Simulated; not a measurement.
Problem. The radon ion Rn2+, 84 electrons, occupied as [Xe] 4f14 5d10 6p4 6d2 (not the ground configuration). All-electron calculation, Dirac Kohn-Sham, exchange-only PBE, spin-unpolarised, spherical densities, finite nucleus; open shells are shared between the two j in proportion to 2j + 1; Fermi nuclear charge, rms radius 5.6915 fm. Program: a radial shooting solver on a logarithmic mesh with Libxc functionals. Some entries of the table are withheld. Estimate them.

orbital     occ.  eigenvalue (Ry)  <1/r> (bohr^-1)  r(max) (bohr)
1s1/2          2        -7231.192            109.2       0.009126
2s1/2          2        -1317.294            27.24        0.05366
2p1/2          2        -1268.213            27.20        0.03889
2p3/2          4        -1066.047            21.08        0.04708
3s1/2          2        -324.5490            9.967         0.1511
3p1/2          2        -302.1158            9.882         0.1403
3p3/2          4        -256.3934            8.273         0.1568
3d3/2          4              (1)            8.175         0.1212
3d5/2          6              (2)            7.830         0.1257
4s1/2          2        -78.89445            4.253         0.3380
4p1/2          2        -68.97659            4.145         0.3347
4p3/2          4        -57.48186            3.590         0.3674
4d3/2          4        -41.36635            3.401            (3)
4d5/2          6        -39.22440            3.279            (4)
4f5/2          6        -18.18731            2.975         0.3186
4f7/2          8        -17.66960            2.929         0.3229
5s1/2          2        -16.77291            1.822         0.7208
5p1/2          2              (5)              (6)         0.7489
5p3/2          4              (7)              (8)         0.8225
5d3/2          4         -5.56729            1.260         0.9187
5d5/2          6         -5.23542            1.217         0.9451
6s1/2          0         -3.33965           0.7448          1.605
6p1/2    1.33333         -2.38965              (9)           (10)
6p3/2    2.66667         -2.02132             (11)           (12)
6d3/2        0.8         -0.94895           0.3994          2.705
6d5/2        1.2         -0.91725           0.3873          2.789
7p1/2          0         -0.73366           0.2683          4.373
5f5/2          0         -0.68855           0.5525          1.661
5f7/2          0         -0.67400           0.5383          1.708
7p3/2          0         -0.66663           0.2459          4.802

Solution. 
(1) 3d3/2 eigenvalue (Ry): -219.7096
(2) 3d5/2 eigenvalue (Ry): -210.1350
(3) 4d3/2 r(max) (bohr): 0.3569
(4) 4d5/2 r(max) (bohr): 0.3666
(5) 5p1/2 eigenvalue (Ry): -13.17160
(6) 5p1/2 <1/r> (bohr^-1): 1.707
(7) 5p3/2 eigenvalue (Ry): -10.76056
(8) 5p3/2 <1/r> (bohr^-1): 1.505
(9) 6p1/2 <1/r> (bohr^-1): 0.6512
(10) 6p1/2 r(max) (bohr): 1.784
(11) 6p3/2 <1/r> (bohr^-1): 0.5785
(12) 6p3/2 r(max) (bohr): 1.980

Cost: the calculation behind this took 0.26 s of wall time on one thread of Arm Neoverse N1. The host was shared, so the time is rough.
